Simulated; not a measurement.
Results of a calculation; reference values are marked as such.
Species: Mg I. Configuration: [Ne] 3s2. Code: a radial shooting solver on a logarithmic mesh with Libxc functionals. Model: scalar-relativistic Kohn-Sham, BLYP, spin-polarised, spherical densities, finite nucleus; Fermi nuclear charge, rms radius 3.057 fm.

Local quantities along the radius. ELF = 1/(1 + alpha^2) is the electron localisation function; alpha = (tau - tau_W)/tau_unif compares the Pauli kinetic energy density with that of the uniform gas (summed over spins). tau is taken from the large components.

```
   r/bohr * ELF (the largest magnitude, 1, reaches the edge; | marks zero)
 0.004767 |                                                      *
 0.006109 |                                                      *
 0.007828 |                                                      *
  0.01003 |                                                      *
  0.01285 |                                                      *
  0.01647 |                                                      *
  0.02128 |                                                      *
  0.02727 |                                                      *
  0.03494 |                                                      *
  0.04478 |                                                      *
  0.05738 |                                                      *
  0.07412 |                                                      *
  0.09498 |                                                     *
   0.1217 |                                                 *
    0.156 |                                *
   0.1999 |             *
   0.2561 |          *
   0.3309 |                       *
    0.424 |                                        *
   0.5433 |                                              *
   0.6963 |                                              *
   0.8922 |                                           *
    1.143 |                          *
    1.477 |     *
    1.893 |     *
    2.425 |                                       *
    3.108 |                                                      *
    3.983 |                                                      *
    5.104 |                                                      *
    6.593 |                                                      *
    8.448 |                                                      *
    10.83 |                                                      *
```

On this mesh the ELF has minima near r = 0.23, 1.7 bohr, which separate the shells, and maxima near 0.61 (0.86).

Time and hardware: the calculation behind this needed 0.25 s (wall time) on one thread of Arm Neoverse N1. The host was shared, so the time is rough.
